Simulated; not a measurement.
`C[N](C)[GaH2]` + HBr → `[GaH2][Br]` + `CNC` at 400 K and 1 bar (ligand exchange at a Ga–N bond).

Isolated molecules relaxed with PBE0-D4/def2-TZVP; ΔE leaves out vibrations. CCSD(T)/CBS is the MP2 limit (def2-TZVPP, def2-QZVPP) plus CCSD(T) − MP2 in def2-TZVPP, frozen cores. For Br, Ga outer-core shells are correlated without core-valence functions, which leaves a few kJ/mol of doubt a bond. Scalar relativity is left out up to krypton.

```json
{"species": "`C[N](C)[GaH2]`", "CCSD(T)/CBS energy (Eh)": "-2059.55128", "H − E (kJ/mol)": "282.2", "S (J/(mol·K))": "356.9"}
{"species": "HBr", "CCSD(T)/CBS energy (Eh)": "-2573.91920", "H − E (kJ/mol)": "27.6", "S (J/(mol·K))": "207.2"}
{"species": "`[GaH2][Br]`", "CCSD(T)/CBS energy (Eh)": "-4498.49736", "H − E (kJ/mol)": "54.9", "S (J/(mol·K))": "292.5"}
{"species": "`CNC`", "CCSD(T)/CBS energy (Eh)": "-135.00321", "H − E (kJ/mol)": "264.6", "S (J/(mol·K))": "293.2"}
```

H − E and S are ideal-gas, rigid-rotor, harmonic terms from PBE0-D4/def2-TZVP. 1 Eh = 2625.50 kJ/mol, R = 8.31446 J/(mol·K).

Problem. By hand: ΔE, ΔH, ΔS and ΔG.

Solution. ΔE = (-4498.49736) + (-135.00321) − (-2059.55128) − (-2573.91920) = -0.03009 Eh = -79.0 kJ/mol. Δ(H − E) = 54.9 + 264.6 − 282.2 − 27.6 = 9.7, so ΔH = -69.3 kJ/mol. ΔS = 292.5 + 293.2 − 356.9 − 207.2 = 21.6 J/(mol·K). ΔG = -69.3 − 400 × (21.6)/1000 = -77.9 kJ/mol.

Problem. By hand: the equilibrium constant, and the temperature at which ΔG would vanish if ΔH and ΔS stayed fixed.

Solution. log₁₀ K = −ΔG/(RT ln 10) = 10.2. ΔH and −TΔS have one sign here, so there is no such temperature.

ΔH outweighs TΔS. A doubt of 5 kJ/mol in ΔE shifts log₁₀ K by 0.7 here. These are equilibria of isolated gas molecules and say nothing of rates. Largest T1 diagnostic: 0.015 (customary marks: 0.02 for closed shells, 0.045 for open ones).

Wall times of runs on species here (2 to 12 atoms): PBE0-D4/def2-TZVPP single point (4 runs), 0.5 to 3.2 s each on 2 to 4 threads; PBE0-D4/def2-TZVP relaxation (4 runs), 2.5 to 25 s each on 2 to 4 threads; MP2/def2-QZVPP single point (2 runs), 7 to 12 s each on 2 threads; PBE0-D4/def2-TZVP vibrational analysis (4 runs), 3.5 s to 2.8 min each on 2 to 4 threads. They ran on AMD EPYC 7R13 or Arm Neoverse V1 (where recorded). Some hosts were shared, so the times are rough. The program was a development build.
